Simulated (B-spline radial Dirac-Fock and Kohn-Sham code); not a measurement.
## Scattering functions of Bh⁷³⁺

System: Bh⁷³⁺, configuration [Ar] 3d10 4s2 4p4 (predicted ground configuration).

These are calculated numbers from a radial atomic solver; the model is relativistic Hartree-Fock (Dirac-Fock) wave functions, averaged over the configuration. f₀ is the Fourier transform of the spherical electron density, S the Waller-Hartree incoherent function, and s = sin θ/λ.

```csv
s (Å⁻¹),f₀,S
0,34.000,0.000
0.05,33.987,0.013
0.06,33.982,0.019
0.08,33.968,0.033
0.1,33.950,0.052
0.12,33.928,0.075
0.15,33.888,0.116
0.19,33.820,0.186
0.24,33.714,0.295
0.31,33.525,0.487
0.38,33.291,0.723
0.48,32.882,1.130
0.6,32.283,1.710
0.76,31.323,2.609
0.95,29.989,3.797
1.19,28.098,5.379
1.5,25.503,7.406
1.88,22.387,9.717
2.36,18.906,12.283
2.96,15.431,14.956
3.71,12.160,17.667
4.66,9.141,20.508
5.84,6.765,23.403
```

f₀ starts at the number of electrons, 34, and has fallen to half at s ≈ 2.69 Å⁻¹. The sum of ⟨r²⟩ over the electrons is 0.6796 bohr².
